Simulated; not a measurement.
Reactions of CH8BNSn, SMILES `CN[BH][SnH3]`.

Gas-phase electronic energies from the program, PBE0-D4/def2-TZVP geometries. CCSD(T)/CBS adds triple-zeta CCSD(T) − MP2 to the extrapolated MP2 energy (def2 sets, frozen cores). This one scheme is used for every species. DFT in def2-TZVPP. def2 core potentials past Kr. For Ga, Sb, Sn outer-core shells are correlated without core-valence functions, which leaves a few kJ/mol of doubt a bond. Scalar relativity is left out up to krypton. Each species was taken in one conformer, which may not be the lowest.

| reaction | r2SCAN-D4 (kJ/mol) | CCSD(T)/CBS(def2) (kJ/mol) |
| --- | --- | --- |
| `CN[BH][SnH3]` + `[CH3][SbH2]` → `[CH3][SbH][CH3]` + `N[BH][SnH3]` | -47 | -51 |
| `CN[BH][SnH3]` + HCl → `[Cl][SnH3]` + `BNC` | -95 | -90 |
| `CN[BH][SnH3]` + `[CH3][Ga]([OH])[OH]` → `C[CH2][Ga]([OH])[OH]` + `N[BH][SnH3]` | -12 | -13 |
| `CN[BH][SnH3]` + `[NH2][GaH][NH2]` → `[NH2][GaH][NH][SnH3]` + `BNC` | -2 | -8 |
| `CN[BH][SnH3]` + trichlorosilane → `Cl[Si](Cl)(Cl)[SnH3]` + `BNC` | -29 | -26 |
| `CN[BH][SnH3]` + CH₃NH₂ → `C[NH][SnH3]` + `BNC` | 13 | 12 |
| `CN[BH][SnH3]` + `N[SiH3]` → `[SiH3][NH][SnH3]` + `BNC` | -2 | -6 |
| `CN[BH][SnH3]` + NH₃ → `N[BH][SnH3]` + CH₃NH₂ | 15 | 18 |
| `CN[BH][SnH3]` + `C=S` → `CNBC=S` + `[SnH4]` | -21 | -9 |
| `CN[BH][SnH3]` + `F[SiH3]` → `F[SiH2][BH][SnH3]` + CH₃NH₂ | 177 | 178 |

Largest T1 diagnostic: 0.016, for `C=S`.

Wall times of runs on species here (2 to 12 atoms): PBE0-D4/def2-TZVPP single point (23 runs), 0.2 to 12 s each; PBE0-D4/def2-TZVP vibrational analysis (22 runs), 1.5 s to 6.9 min each. They ran on 2 to 4 threads of various AMD EPYC, Arm Neoverse and Intel Xeon processors (where recorded). Some hosts were shared with other jobs. The program was a development build.
